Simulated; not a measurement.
Task: These are the eigenvalues of the occupied orbitals of an atom or ion with whole-number occupations (eV). Calculated with a radial shooting solver on a logarithmic mesh with Libxc functionals: scalar-relativistic Kohn-Sham, PBE, spin-unpolarised, spherical densities, point nucleus.

orbital  eigenvalue
1s        -136456.0

Which element is it, and in what charge state? The configuration may be excited.

Result: Z = 94, plutonium, charge +92: Pu92+ in [He]. The 1s level, -5014.7 hartree, gives Z - s = 100.1 by -(Z - s)^2/2, which with screening and relativity narrows Z to a few neighbours, and the depths must fix Z and the occupations together.

Timing: the calculation behind this took 0.03 s (wall time) on one thread (processor not recorded).
